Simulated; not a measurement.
`CS[SiH2][SiH2]N` and `CS[SiH2][SeH]` differ in one atom or group.

PBE0-D4/def2-TZVP geometries, multiplicity 1. Each molecule was computed in one conformer, which needn't be the lowest.

Scalar relativity is left out up to krypton. Spin–orbit coupling is left out; it splits and shifts lone-pair levels of the heavy atoms by tenths of an eV.

```csv
property,`CS[SiH2][SiH2]N`
LUMO energy (B3LYP/def2-TZVPP) / eV,-0.60
HOMO energy (B3LYP/def2-TZVPP) / eV,-6.57
HOMO–LUMO gap (PBE0/def2-TZVPP) / eV,6.36
HOMO–LUMO gap (ωB97M-V/def2-TZVPP) / eV,10.16
size of the dipole moment (PBE/def2-TZVPP) / D,1.76
HOMO energy (PBE/def2-TZVPP) / eV,-5.64
```

Question: Give the same properties after the change, and the shifts. (Best estimate.)

Answer: Computed: 
| property | `CS[SiH2][SeH]` | shift |
| --- | --- | --- |
| LUMO energy (B3LYP/def2-TZVPP) / eV | -0.51 | 0.09 |
| HOMO energy (B3LYP/def2-TZVPP) / eV | -6.77 | -0.20 |
| HOMO–LUMO gap (PBE0/def2-TZVPP) / eV | 6.73 | 0.37 |
| HOMO–LUMO gap (ωB97M-V/def2-TZVPP) / eV | 10.72 | 0.56 |
| size of the dipole moment (PBE/def2-TZVPP) / D | 1.63 | -0.13 |
| HOMO energy (PBE/def2-TZVPP) / eV | -5.85 | -0.21 |

With PBE0 the HOMO falls by 0.21 eV and the LUMO rises by 0.15 eV, so the gap widens by about 0.36 eV. PBE moves the HOMO by -0.21 eV and ωB97M-V by -0.24 eV. Dipoles are sizes alone; their direction can turn.

B3LYP here is the variant with VWN-RPA as its local correlation; programs differ in this.

Positive LUMOs are unbound, so they and the gaps depend on the basis.

Wall-clock times of runs on species here (10 to 14 atoms): PBE0-D4/def2-TZVPP single point (2 runs), 2 to 4.2 s each on 2 to 4 threads, plus one NVIDIA H100 GPU for one of the runs; PBE0-D4/def2-TZVP relaxation (2 runs), 89 to 92 s each on 2 to 4 threads, plus one NVIDIA H100 GPU for one of the runs. They ran on AMD EPYC 7R13 or Arm Neoverse V1. The hosts and some GPUs were shared, and the program was a development build.
